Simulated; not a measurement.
Start from `C[SiH2]/C(F)=C\F` and change one atom or group to get `C/C(F)=C\F`.

PBE0-D4/def2-TZVP geometries, multiplicity 1. Each molecule was computed in one conformer, which needn't be the lowest.

```tsv
property	`C[SiH2]/C(F)=C\F`
size of the dipole moment (PBE/def2-TZVPP) / D	0.83
HOMO energy (PBE/def2-TZVPP) / eV	-6.10
LUMO energy (ωB97M-V/def2-TZVPP) / eV	1.67
HOMO energy (PBE0/def2-TZVPP) / eV	-7.41
size of the dipole moment (ωB97M-V/def2-TZVPP) / D	0.80
HOMO–LUMO gap (PBE/def2-TZVPP) / eV	4.85
```

(1) Give the same properties after the change, and the shifts. (An estimate is asked.)

Results:

(1) Computed: 
```
                                          property  `C/C(F)=C\F`  shift
    size of the dipole moment (PBE/def2-TZVPP) / D          0.69  -0.14
                 HOMO energy (PBE/def2-TZVPP) / eV         -5.81   0.29
             LUMO energy (ωB97M-V/def2-TZVPP) / eV          2.71   1.04
                HOMO energy (PBE0/def2-TZVPP) / eV         -7.13   0.28
size of the dipole moment (ωB97M-V/def2-TZVPP) / D          0.70  -0.10
               HOMO–LUMO gap (PBE/def2-TZVPP) / eV          5.36   0.51
```

With PBE0 the HOMO rises by 0.28 eV and the LUMO rises by 0.88 eV, so the gap widens by about 0.60 eV. PBE moves the HOMO by 0.29 eV and ωB97M-V by 0.27 eV. Dipoles are sizes alone; their direction can turn.

Positive LUMOs are unbound, so they and the gaps depend on the basis.

Wall times of runs on species here (9 to 12 atoms): PBE0-D4/def2-TZVPP single point (2 runs), 2.6 to 3.6 s each on 2 to 4 threads; B97M-V/def2-TZVPP single point, 6.5 s on 2 threads; PBE0-D4/def2-TZVP relaxation (2 runs), 16 s to 2.2 min each on 2 to 4 threads; PBE0-D4/def2-TZVP vibrational analysis, 1.8 min on 2 threads. The processor was Arm Neoverse V1 (where recorded). Some hosts were shared, so the times are rough. The program was a development build.
